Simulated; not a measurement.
MoO(NMe2)3 (C₆H₁₈MoN₃O). Charge 0, multiplicity 2. Geometry r2SCAN-D4/def2-SVP, basis def2-TZVP.

```
run  HOMO (eV)  LUMO (eV)
  A      -3.44      -2.35
  B      -5.01      -1.35
  C      -3.77      -2.08
  D      -3.43      -2.69
  E      -8.67       2.18
  F      -7.79       1.00
```

In the def2 sets Mo takes a core potential; there is no spin–orbit coupling. LC-ωPBE has ω = 0.4 bohr⁻¹. Single mean-field runs in def2-TZVP are fitted with def2-universal-jkfit. No other spin state of charge 0 was run.

HOMO and LUMO are taken over both spins.

Problem. The runs used HF, LC-ωPBE, LDA (SPW92), PBE, PBE0, r2SCAN. Estimate which is which.

Solution. A PBE (0 % exact exchange); B PBE0 (25 % exact exchange); C r2SCAN (0 % exact exchange); D LDA (SPW92) (0 % exact exchange); E HF (100 % exact exchange); F LC-ωPBE (range-separated). Exact exchange lowers occupied and raises empty levels; among semilocal functionals meta-GGAs tend to open the gap a little, and such runs are hard to tell apart. The gap grows from 0.74 eV (LDA (SPW92)) to 10.86 eV (HF).

Run times: 6 timed runs behind this (inputs of 29 atoms) took 4 to 8.5 s of wall time each (median 6.3 s), on one NVIDIA H100 GPU, with 2 threads of AMD EPYC 7R13. The hosts and some GPUs were shared, and the program was a development build.
